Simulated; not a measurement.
Reactions of `[SiH3][O][Al]([SH])[Cl]`.

Isolated molecules relaxed with PBE0-D4/def2-TZVP; ΔE leaves out vibrations. CCSD(T)/CBS adds triple-zeta CCSD(T) − MP2 to the extrapolated MP2 energy (def2 sets, frozen cores). This one scheme is used for every species, atoms too. DFT in def2-TZVPP. B3LYP here is the variant with VWN-RPA as its local correlation; programs differ in this. Open shells (•) are unrestricted, without spin–orbit coupling. Spin–orbit coupling would lower the free atoms: a little for Cl. For Ga outer-core shells are correlated without core-valence functions, so the limit isn't a true one: a few kJ/mol of doubt a bond, and 10 to 20 or more in all where bonds break to atoms. Scalar relativity is left out up to krypton. Each species was taken in one conformer, which may not be the lowest. Close contacts that the SMILES don't draw, and that count in the energies: Ga···N 2.54 Å in `C[CH](N)[GaH2]`.

```
                                                                                           reaction  revPBE-D4 (eV)  B3LYP-D4 (eV)  LDA (SPW92) (eV)  B97M-V (eV)  CCSD(T)/CBS(def2) (eV)
                       `[SiH3][O][Al]([SH])[Cl]` + `CB(C)O` → `CB(C)O[SiH3]` + `[OH][Al]([SH])[Cl]`            0.23           0.27              0.24         0.28                    0.27
                                  `[SiH3][O][Al]([SH])[Cl]` + NH₃ → `[NH2][Al]([SH])[Cl]` + silanol            0.64           0.73              0.60         0.74                    0.72
                       `[SiH3][O][Al]([SH])[Cl]` + `FB(F)Cl` → `[SiH3][O][Al]([Cl])[Cl]` + `FB(F)S`           -0.28          -0.31             -0.27        -0.31                   -0.31
                                  `[SiH3][O][Al]([SH])[Cl]` + H₂S → `[SiH3][O][Al]([SH])[SH]` + HCl            0.45           0.52              0.45         0.53                    0.52
                                    `[SiH3][O][Al]([SH])[Cl]` + H–F → `[F][Al]([SH])[Cl]` + silanol           -0.24          -0.20             -0.25        -0.27                   -0.19
                                             `[SiH3][O][Al]([SH])[Cl]` → `[SiH3][O][Al][SH]`• + Cl•            4.90           4.99              5.58         5.29                    5.25
                                  `[SiH3][O][Al]([SH])[Cl]` + H₂O → `[OH][Al]([SH])[O][SiH3]` + HCl            0.31           0.26              0.24         0.29                    0.31
                                   `[SiH3][O][Al]([SH])[Cl]` + H–F → `[F][Al]([SH])[O][SiH3]` + HCl           -0.16          -0.24             -0.20        -0.24                   -0.19
`[SiH3][O][Al]([SH])[Cl]` + `[CH3][Al]([F])[SH]` → `[CH3][Al]([Cl])[O][SiH3]` + `[F][Al]([SH])[SH]`           -0.01           0.00             -0.01        -0.01                    0.00
              `[SiH3][O][Al]([SH])[Cl]` + `C[CH](N)[GaH2]` → `[SiH3][O][Al]([Cl])[GaH2]` + `CC(N)S`            0.90           0.93              0.99         1.00                    1.00
```

Largest T1 diagnostic: 0.014, for `[SiH3][O][Al][SH]`•.

Wall-clock times of runs on species here (2 to 14 atoms): revPBE-D4/def2-TZVPP single point (25 runs), 0.15 to 4.1 s each on 2 to 4 threads; PBE-D4/def2-TZVPP single point (25 runs), 0.2 to 5 s each on 2 to 4 threads; B3LYP-D4/def2-TZVPP single point (25 runs), 0.25 to 11 s each on 2 to 4 threads; B97M-V/def2-TZVPP single point (25 runs), 0.45 to 18 s each on 2 to 4 threads; CCSD(T)/def2-TZVPP single point (25 runs), 0.25 s to 7.8 min each on 2 to 4 threads, plus one NVIDIA H100 GPU for 3 of the runs; PBE0-D4/def2-TZVP vibrational analysis (25 runs), 0.8 s to 5.7 min each on 2 to 4 threads, plus one NVIDIA H100 GPU for 2 of the runs. They ran on various AMD EPYC, Arm Neoverse and Intel Xeon processors (where recorded). Some hosts and some GPUs were shared with other jobs. The program was a development build.
